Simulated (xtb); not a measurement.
C9H8N2S, SMILES c1ncc(cn1)-c1sccc1C. All values are semi-empirical tight-binding results from xtb (GFN2-xTB unless named), good for trends rather than for accurate numbers. Geometry: GFN2-xTB. The structure was generated by enumeration, and PubChem lists no compound with its InChIKey, so it may never have been made. One conformer was computed; it need not be the lowest.

Optimised geometry:

```xyz
20

C     -1.6785    -2.1299    -0.2364
C     -1.7231    -0.6473    -0.0613
C     -2.9430     0.0570     0.0858
C     -2.7785     1.3898     0.2757
S     -1.1244     1.8392     0.3012
C     -0.6349     0.1873     0.0247
C      0.7741    -0.1218    -0.0592
C      1.7315     0.6064     0.6598
N      3.0195     0.3320     0.6149
C      3.3886    -0.6804    -0.1508
N      2.5908    -1.4147    -0.9041
C      1.3013    -1.1343    -0.8697
H     -2.5340    -2.5832     0.2599
H     -1.7271    -2.3940    -1.2932
H     -0.7659    -2.5483     0.1821
H     -3.9046    -0.4235     0.0489
H     -3.5299     2.1427     0.4069
H      1.4376     1.4359     1.2919
H      4.4432    -0.9204    -0.1730
H      0.6751    -1.7187    -1.5292
```

Estimate the properties. (Estimate from the structure and the level; the computed values follow.)


```json
{
  "orbital_gap": "2.43 eV",
  "zero_point_energy": "92.4 kcal/mol",
  "G − E(el) at 298.15 K (modified RRHO)": "69.6 kcal/mol",
  "static polarisability (D4 model)": "130.0 bohr³",
  "solvation energy, GFN2-xTB/ALPB(water)": "-4.1 kcal/mol",
  "solvation energy, GFN2-xTB/ALPB(methanol)": "-9.5 kcal/mol"
}
```

Computed atomic charges and the Wiberg bond orders between heavy atoms:
charges (e) C1 -0.10, C2 0.00, C3 -0.05, C4 -0.02, S5 -0.04, C6 0.00, C7 -0.01, C8 0.07, N9 -0.23, C10 0.15, N11 -0.23, C12 0.07, H13 0.05, H14 0.05, H15 0.05, H16 0.04, H17 0.05, H18 0.05, H19 0.05, H20 0.05. Bond orders C1–C2 1.02, C2–C3 1.26, C3–C4 1.62, C4–S5 1.20, C2–C6 1.51, S5–C6 1.13, C6–C7 1.10, C7–C8 1.35, C8–N9 1.46, N9–C10 1.41, C10–N11 1.42, C7–C12 1.35, N11–C12 1.45.
